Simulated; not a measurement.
Reactions of CHClF$_{4}$Si (`F[SiH](Cl)C(F)(F)F`).

Calculated with an electronic-structure code (gas phase, PBE0-D4/def2-TZVP geometries, no zero-point term in ΔE). CCSD(T)/CBS adds triple-zeta CCSD(T) − MP2 to the extrapolated MP2 energy (def2 sets, frozen cores). This one scheme is used for every species, atoms too. DFT in def2-TZVPP. No spin–orbit coupling; open shells (•) take unrestricted orbitals. Spin–orbit coupling would lower the free atoms: a little for C, Cl, F, Si. def2 core potentials past Kr. Bonds to Ge, Sn are less sure, by a few kJ/mol each and by 10 to 20 or more in all where they break to atoms, as the def2 sets lack core-valence functions. Scalar relativity is left out up to krypton. Each species was taken in one conformer, which may not be the lowest. Close contacts that the SMILES don't draw, and that count in the energies: S···B 2.11 Å in `BCS[SiH](F)Cl`.

```tsv
reaction	PBE0-D4 (kJ/mol)	r2SCAN-D4 (kJ/mol)
`F[SiH](Cl)C(F)(F)F` → `F[SiH](F)Cl` + `F[C]F`	87	79
`F[SiH](Cl)C(F)(F)F` → `F[C](F)F`• + `F[SiH]Cl`•	349	339
`F[SiH](Cl)C(F)(F)F` + `C#CCC#N` → `C#CC[SiH](F)Cl` + `N#CC(F)(F)F`	-10	-11
`F[SiH](Cl)C(F)(F)F` + `C=C[CH2][SnH3]` → `C=CC[SiH](F)Cl` + `F[C](F)(F)[SnH3]`	-23	-23
`F[SiH](Cl)C(F)(F)F` + `N=C=O` → `O=C=N[SiH](F)Cl` + trifluoromethane	-140	-138
`F[SiH](Cl)C(F)(F)F` + `[SH][GeH3]` → `F[SiH](Cl)[S][GeH3]` + trifluoromethane	-115	-110
`F[SiH](Cl)C(F)(F)F` + `BCS` → `BCS[SiH](F)Cl` + trifluoromethane	-144	-138
`F[SiH](Cl)C(F)(F)F` → C• + Cl• + 4 F• + H• + Si•	3068	3100
`F[SiH](Cl)C(F)(F)F` → tetrafluoromethane + `[SiH]Cl`	322	339
`F[SiH](Cl)C(F)(F)F` + H₂ → `FC(F)(F)[SiH2]Cl` + H–F	110	125
```

Task: Give the CCSD(T)/CBS values in the same order. (Estimate.)

Result: the program gave: 53, 378, -8, -20, -144, -115, -135, 3078, 331, 115 kJ/mol.

Largest T1 diagnostic: 0.018, for `N=C=O`.

Wall-clock times of runs on species here (2 to 12 atoms): PBE0-D4/def2-TZVPP single point (23 runs), 0.05 to 6 s each on 2 to 4 threads, plus one NVIDIA H100 GPU for one of the runs; PBE0-D4/def2-TZVP vibrational analysis (21 runs), 0.15 s to 13 min each on 2 to 4 threads. They ran on various AMD EPYC and Arm Neoverse processors (where recorded). Some hosts and some GPUs were shared, and the program was a development build.
